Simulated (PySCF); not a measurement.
A series of related molecules.

All values: PBE0/pcSseg-1 (PySCF) at GFN2-xTB geometries, gas phase, one conformer each.

(1) Rank by the highest IAO charge on any atom, lowest value first.
A. `CN[Si@H](C[SiH2]O)[SiH2]N`
B. `CN[Si@H](C[SiH2]C#N)[SiH2]N`
C. `CN[Si@H](C[SiH2]N)[SiH2]N`
D. `CN[Si@@H](C[SiH2]F)[SiH2]N`
E. `[SiH2](C[Si@@H](NC)[SiH2]N)S`
F. `CN[Si@@H](C[SiH2]Cl)[SiH2]N`

(2) Rank by the lowest Hirshfeld charge on any atom, highest value first.
A. `N[SiH2][Si@H](C[SiH3])NC`
B. `CN[Si@H](C[SiH2]N)[SiH2]N`
C. `CN[Si@H](C[SiH2]O)[SiH2]N`

(3) Rank by HOMO–LUMO gap, highest first.
A. `CN[Si@H](C[SiH2]C)[SiH2]N`
B. `N#C[SiH2]C[Si@H]([SiH2]N)NC`
C. `CN[Si@H](C[SiH2]N)[SiH2]N`
D. `CN[Si@@H](C[SiH2]Cl)[SiH2]N`

Answers

(1) E (+0.747 e), B (+0.770 e), F (+0.811 e), C (+0.903 e), A (+1.017 e), D (+1.087 e).

(2) A (-0.314 e), B (-0.324 e), C (-0.336 e).

(3) C (6.67 eV), D (6.21 eV), A (6.02 eV), B (5.71 eV).

All values together:

| SMILES | change | formula | μ (D) | HOMO (eV) | LUMO (eV) | lowest IAO charge (e) | highest IAO charge (e) | lowest Hirshfeld charge (e) | highest Hirshfeld charge (e) |
| --- | --- | --- | --- | --- | --- | --- | --- | --- | --- |
| CN[Si@@H](C[SiH3])[SiH2]N | parent | C2H14N2Si3 | 0.78 | -6.49 | -0.35 | -0.838 (C) | +0.732 (Si) | -0.314 (N) | +0.301 (Si) |
| CN[Si@H](C[SiH2]O)[SiH2]N | H on Si replaced by OH | C2H14N2OSi3 | 3.49 | -6.53 | -0.61 | -0.857 (C) | +1.017 (Si) | -0.336 (O) | +0.378 (Si) |
| CN[Si@H](C[SiH2]N)[SiH2]N | H on Si replaced by NH2 | C2H15N3Si3 | 1.81 | -6.59 | 0.08 | -0.844 (N) | +0.903 (Si) | -0.324 (N) | +0.358 (Si) |
| CN[Si@H](C[SiH2]C#N)[SiH2]N | H on Si replaced by CN | C3H13N3Si3 | 3.85 | -6.28 | -0.57 | -0.838 (N) | +0.770 (Si) | -0.321 (N) | +0.389 (Si) |
| CN[Si@H](C[SiH2]S)[SiH2]N | H on Si replaced by SH | C2H14N2SSi3 | 2.33 | -6.58 | -0.37 | -0.836 (N) | +0.747 (Si) | -0.320 (N) | +0.327 (Si) |
| CN[Si@@H](C[SiH2]F)[SiH2]N | H on Si replaced by F | C2H13FN2Si3 | 2.20 | -6.64 | -0.41 | -0.854 (C) | +1.087 (Si) | -0.323 (N) | +0.427 (Si) |
| CN[Si@@H](C[SiH2]Cl)[SiH2]N | H on Si replaced by Cl | C2H13ClN2Si3 | 1.99 | -6.53 | -0.32 | -0.839 (N) | +0.811 (Si) | -0.322 (N) | +0.351 (Si) |
| CN[Si@H](C[SiH2]C)[SiH2]N | H on Si replaced by CH3 | C3H16N2Si3 | 1.09 | -6.31 | -0.29 | -0.836 (N) | +0.768 (Si) | -0.324 (N) | +0.341 (Si) |
| C#C[SiH2]C[Si@@H](NC)[SiH2]N | H on Si replaced by ethynyl | C4H14N2Si3 | 1.33 | -6.52 | -0.43 | -0.840 (C) | +0.769 (Si) | -0.322 (N) | +0.352 (Si) |

Conformers: `[CH3:1][NH:2][Si@@H:3]([CH2:4][SiH3:5])[SiH2:6][NH2:7]` with C1–N2–Si3–C4 -75°, N2–Si3–C4–Si5 -169°, N2–Si3–Si6–N7 168°, Si3–Si6–N7–H 177° and -45°; `[CH3:1][NH:2][Si@H:3]([CH2:4][SiH2:5][OH:6])[SiH2:7][NH2:8]` with C1–N2–Si3–C4 62°, N2–Si3–C4–Si5 169°, Si3–C4–Si5–O6 62°, C4–Si5–O6–H -46°, N2–Si3–Si7–N8 -173°; `[CH3:1][NH:2][Si@H:3]([CH2:4][SiH2:5][NH2:6])[SiH2:7][NH2:8]` with C1–N2–Si3–C4 -57°, N2–Si3–C4–Si5 -51°, Si3–C4–Si5–N6 -161°, C4–Si5–N6–H -45° and 177°, N2–Si3–Si7–N8 24°; `[CH3:1][NH:2][Si@H:3]([CH2:4][SiH2:5][C:6]#[N:7])[SiH2:8][NH2:9]` with C1–N2–Si3–C4 179°, N2–Si3–C4–Si5 43°, Si3–C4–Si5–C6 -71°, N2–Si3–Si8–N9 -167°, Si3–Si8–N9–H -65° and 71°; `[CH3:1][NH:2][Si@H:3]([CH2:4][SiH2:5][SH:6])[SiH2:7][NH2:8]` with C1–N2–Si3–C4 171°, N2–Si3–C4–Si5 43°, Si3–C4–Si5–S6 40°, C4–Si5–S6–H 35°, N2–Si3–Si7–N8 79°; `[CH3:1][NH:2][Si@@H:3]([CH2:4][SiH2:5][F:6])[SiH2:7][NH2:8]` with C1–N2–Si3–C4 -171°, N2–Si3–C4–Si5 -47°, Si3–C4–Si5–F6 -35°, N2–Si3–Si7–N8 -166°, Si3–Si7–N8–H -173° and 49°; `[CH3:1][NH:2][Si@@H:3]([CH2:4][SiH2:5][Cl:6])[SiH2:7][NH2:8]` with C1–N2–Si3–C4 -177°, N2–Si3–C4–Si5 -68°, Si3–C4–Si5–Cl6 63°, N2–Si3–Si7–N8 -162°, Si3–Si7–N8–H -48° and 175°; `[CH3:1][NH:2][Si@H:3]([CH2:4][SiH2:5][CH3:6])[SiH2:7][NH2:8]` with C1–N2–Si3–C4 -179°, N2–Si3–C4–Si5 167°, Si3–C4–Si5–C6 179°, N2–Si3–Si7–N8 -135°, Si3–Si7–N8–H -47° and 176°; `[CH:1]#[C:2][SiH2:3][CH2:4][Si@@H:5]([NH:6][CH3:7])[SiH2:8][NH2:9]` with C2–Si3–C4–Si5 -172°, Si3–C4–Si5–N6 176°, C4–Si5–N6–C7 75°, C4–Si5–Si8–N9 82°, Si5–Si8–N9–H 174° and -49°.

Q: Give the shifts from the parent, `CN[Si@@H](C[SiH3])[SiH2]N`.

A: 
| SMILES | change in μ (D) | change in HOMO (eV) | change in LUMO (eV) |
| --- | --- | --- | --- |
| CN[Si@H](C[SiH2]O)[SiH2]N | +2.71 | -0.04 | -0.26 |
| CN[Si@H](C[SiH2]N)[SiH2]N | +1.03 | -0.10 | +0.43 |
| CN[Si@H](C[SiH2]C#N)[SiH2]N | +3.07 | +0.21 | -0.22 |
| CN[Si@H](C[SiH2]S)[SiH2]N | +1.55 | -0.09 | -0.02 |
| CN[Si@@H](C[SiH2]F)[SiH2]N | +1.42 | -0.15 | -0.06 |
| CN[Si@@H](C[SiH2]Cl)[SiH2]N | +1.21 | -0.04 | +0.03 |
| CN[Si@H](C[SiH2]C)[SiH2]N | +0.31 | +0.18 | +0.06 |
| C#C[SiH2]C[Si@@H](NC)[SiH2]N | +0.55 | -0.03 | -0.08 |

Time and hardware: 9 timed runs behind this (PBE0/pcSseg-1 NMR shielding; inputs of 21 to 24 atoms) needed 43 to 94 s of wall time each (median 73 s), on one thread of Arm Neoverse V2. The hosts were shared with other jobs, which can slow a run.
